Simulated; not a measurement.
Species: Ac3+. Configuration: [Rn].

Method: scalar-relativistic Kohn-Sham, exchange-only PBE, spin-unpolarised, spherical densities, finite nucleus; Fermi nuclear charge, rms radius 5.6697 fm; computed with a radial shooting solver on a logarithmic mesh with Libxc functionals.

Energy parts (hartree):
total: -25684.8097
kinetic: 29788.7852
electron-nucleus: -64597.0887
Hartree: 9562.0956
exchange: -438.6017

Orbitals (lengths in bohr, moments of r in powers of bohr):
orbital,occ.,eigenvalue (hartree),<1/r>
1s,2,-3932.617,115.7
2s,2,-726.7094,27.25
2p,6,-610.7707,23.16
3s,2,-181.7903,10.07
3p,6,-149.3028,8.908
3d,10,-119.5766,8.297
4s,2,-45.72557,4.380
4p,6,-35.09394,3.884
4d,10,-23.87535,3.506
4f,14,-11.80483,3.154
5s,2,-10.39743,1.943
5p,6,-7.18754,1.679
5d,10,-3.69573,1.372
6s,2,-2.23450,0.8229
6p,6,-1.47036,0.6646

The highest occupied level is 6p at -40.011 eV. For comparison, the ionisation energy in NIST's Atomic Spectra Database is 45 eV (semi-empirical). In exact Kohn-Sham theory the highest level is minus the ionisation energy, but local and semilocal functionals leave it too shallow, through self-interaction and a potential that decays too fast; potentials with the right tail come closer. Summed over all electrons, <r^2> = 52.41 bohr^2, which gives a Langevin (diamagnetic) susceptibility term of -41.5 x 10^-6 cm^3/mol.

Beside tabulated values, note that scalar-relativistic runs lack spin-orbit coupling.

The run behind this took 0.3 s of wall time on one thread (processor not recorded).
